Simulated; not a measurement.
Basis sets compared for the cluster C7H5⁺. Total charge 1; singlet. Geometry r2SCAN-D4/def2-SVP. The program on 4 threads of Arm Neoverse V2 on a shared host; times are rough, and most runs start from earlier orbitals.

Cartesian coordinates in Å:
```
C -1.161 0.146 -1.010
C 0.488 -0.216 0.635
C 1.736 0.449 0.610
C 1.377 1.156 -0.597
C 0.111 0.526 -0.632
C -1.557 -0.803 -0.006
C -0.561 -1.033 1.003
H 2.631 0.446 1.240
H -1.769 0.460 -1.859
H -2.531 -1.305 -0.010
H 1.898 1.889 -1.222
H -0.664 -1.714 1.849
```

The restricted singlet is unstable towards broken spin symmetry in Hartree–Fock (as tested in another run); at PBE-D4/def2-SVP, PBE-D4/def2-TZVP, PBE0-D4/def2-SVP, PBE0-D4/def2-TZVP this wasn't settled. Another isomer (singlet) lies 0.03 eV lower at r2SCAN-D4/def2-TZVP; other spin states weren't run for this one.

```json
{"level": "PBE-D4/def2-SVP", "functions": "123", "energy (Eh)": "-268.8278", "HOMO (eV)": "-11.88", "LUMO (eV)": "-9.33", "wall time": "0.95 s"}
{"level": "PBE0-D4/def2-SVP", "functions": "123", "energy (Eh)": "-268.8440", "HOMO (eV)": "-12.82", "LUMO (eV)": "-8.44", "wall time": "1.1 s"}
```

Problem. Estimate the rows for PBE-D4/def2-TZVP (with forces), PBE0-D4/def2-TZVP.

Solution. 
```
                         level  functions  energy (Eh)  HOMO (eV)  LUMO (eV)  wall time
PBE-D4/def2-TZVP (with forces)        247    -269.1123     -11.77      -9.23      2.3 s
             PBE0-D4/def2-TZVP        247    -269.1280     -12.67      -8.30      3.4 s
```
